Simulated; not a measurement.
Results of a calculation; reference values are marked as such.
All-electron atom: Np IV in [Rn] 5f4 (the NIST ground configuration).

Level of theory: Dirac Kohn-Sham, PBE, spin-unpolarised, spherical densities, finite nucleus; open shells are shared between the two j in proportion to 2j + 1; Fermi nuclear charge, rms radius 5.7436 fm (a radial shooting solver on a logarithmic mesh with Libxc functionals).

Energy parts (eV):
total: -785283.20
kinetic: 965883.40
electron-nucleus: -2028243.13
Hartree: 290341.25
exchange-correlation: -13264.72

Orbitals (lengths in bohr, moments of r in powers of bohr; r(max) is where P^2 peaks):
\begin{tabular}{lrrrr}
orbital & occ. & eigenvalue (eV) & r(max) & small-component weight \\ \hline
1s1/2 & 2 & -118758.3 & 0.007972 & 1.30e-01 \\
2s1/2 & 2 & -22292.09 & 0.04778 & 3.08e-02 \\
2p1/2 & 2 & -21528.06 & 0.03397 & 3.10e-02 \\
2p3/2 & 4 & -17489.45 & 0.04303 & 2.61e-02 \\
3s1/2 & 2 & -5665.343 & 0.1349 & 1.06e-02 \\
3p1/2 & 2 & -5312.374 & 0.1247 & 1.06e-02 \\
3p3/2 & 4 & -4379.235 & 0.1427 & 9.13e-03 \\
3d3/2 & 4 & -3813.520 & 0.1097 & 9.02e-03 \\
3d5/2 & 6 & -3625.254 & 0.1144 & 8.66e-03 \\
4s1/2 & 2 & -1470.692 & 0.3001 & 3.86e-03 \\
4p1/2 & 2 & -1310.052 & 0.2958 & 3.76e-03 \\
4p3/2 & 4 & -1065.452 & 0.3305 & 3.21e-03 \\
4d3/2 & 4 & -807.9050 & 0.3181 & 3.00e-03 \\
4d5/2 & 6 & -763.0478 & 0.3280 & 2.86e-03 \\
4f5/2 & 6 & -424.4423 & 0.2784 & 2.52e-03 \\
4f7/2 & 8 & -412.6426 & 0.2827 & 2.47e-03 \\
5s1/2 & 2 & -346.7413 & 0.6220 & 1.25e-03 \\
5p1/2 & 2 & -283.6990 & 0.6391 & 1.16e-03 \\
5p3/2 & 4 & -225.0602 & 0.7109 & 9.66e-04 \\
5d3/2 & 4 & -132.2791 & 0.7664 & 7.71e-04 \\
5d5/2 & 6 & -123.5490 & 0.7898 & 7.29e-04 \\
6s1/2 & 2 & -72.4958 & 1.321 & 3.08e-04 \\
6p1/2 & 2 & -54.0076 & 1.437 & 2.49e-04 \\
6p3/2 & 4 & -44.1353 & 1.626 & 1.93e-04 \\
5f5/2 & 1.71429 & -27.4346 & 1.009 & 3.38e-04 \\
5f7/2 & 2.28571 & -26.4309 & 1.028 & 3.24e-04 \\
\end{tabular}

The highest occupied level is 5f7/2 at -26.431 eV. The electron density at the nucleus is 6.755e+06 e/bohr^3. Summed over all electrons, <r^2> = 51.73 bohr^2, which gives a Langevin (diamagnetic) susceptibility term of -41 x 10^-6 cm^3/mol. For comparison, the ionisation energy in NIST's Atomic Spectra Database is 33.8 eV (semi-empirical). In exact Kohn-Sham theory the highest level is minus the ionisation energy, but local and semilocal functionals leave it too shallow, through self-interaction and a potential that decays too fast; potentials with the right tail come closer.

Beside tabulated values, note that spin-unpolarised runs miss the spin-polarisation part of the exchange energy of open shells.

Cost: the run behind this needed 0.16 s of wall time on one thread (processor not recorded).
